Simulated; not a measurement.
Reactions of C₂H₉ClSi₂ (`C[SiH2]C[SiH2]Cl`).

Calculated with an electronic-structure code (gas phase, PBE0-D4/def2-TZVP geometries, no zero-point term in ΔE). CBS: MP2 limit from def2 TZ/QZ plus the TZ coupled-cluster correction, frozen cores. This one scheme is used for every species. DFT in def2-TZVPP. For As outer-core shells are correlated without core-valence functions, which leaves a few kJ/mol of doubt a bond. Scalar relativity is left out up to krypton. One conformer a species, not always the lowest.

```csv
reaction,PBE-D4 (eV),ωB97M-V (eV),ωB97X-V (eV),CCSD/CBS(def2) (eV)
`C[SiH2]C[SiH2]Cl` + `[SiH3]S` → `[SiH3]S[SiH2]Cl` + `C[SiH2]C`,-0.62,-0.58,-0.57,-0.57
`C[SiH2]C[SiH2]Cl` + `CO[SiH2]N` → `CO[SiH2]N[SiH2]Cl` + `C[SiH2]C`,-0.58,-0.63,-0.63,-0.64
`C[SiH2]C[SiH2]Cl` + `CSS` → `C[SiH2]SSC` + `C[SiH2]Cl`,-0.66,-0.62,-0.61,-0.62
`C[SiH2]C[SiH2]Cl` + `NB(N)O` → `CNB(N)O` + `[SiH3]C[SiH2]Cl`,0.80,0.84,0.79,0.84
`C[SiH2]C[SiH2]Cl` + `CN[SiH2]F` → `CN([SiH2]F)[SiH2]Cl` + `C[SiH2]C`,-0.49,-0.55,-0.54,-0.56
`C[SiH2]C[SiH2]Cl` + `[AsH3]` → `C[SiH2]C[AsH2]` + `[SiH3]Cl`,0.48,0.49,0.47,0.46
`C[SiH2]C[SiH2]Cl` + `FCS` → `FCS[SiH2]Cl` + `C[SiH2]C`,-0.52,-0.47,-0.48,-0.47
`C[SiH2]C[SiH2]Cl` + `C1COC1` → `[SiH3]C[SiH2]Cl` + `CC1COC1`,0.37,0.38,0.36,0.37
```

Task: Give the CCSD(T)/CBS values in the same order. (Best estimate.)

Result: The calculation gave: -0.59, -0.63, -0.64, 0.84, -0.56, 0.45, -0.48, 0.36 eV.

Largest T1 diagnostic: 0.011, for `C[SiH2]SSC`.

Wall times of runs on species here (4 to 14 atoms): PBE-D4/def2-TZVPP single point (21 runs), 0.35 to 6 s each on 2 to 4 threads, plus one NVIDIA H100 GPU for 4 of the runs; PBE0-D4/def2-TZVP vibrational analysis (12 runs), 4.7 s to 3.5 min each on 2 to 4 threads, plus one NVIDIA H100 GPU for one of the runs. They ran on various AMD EPYC and Arm Neoverse processors (where recorded). Some hosts and some GPUs were shared, and the program was a development build.
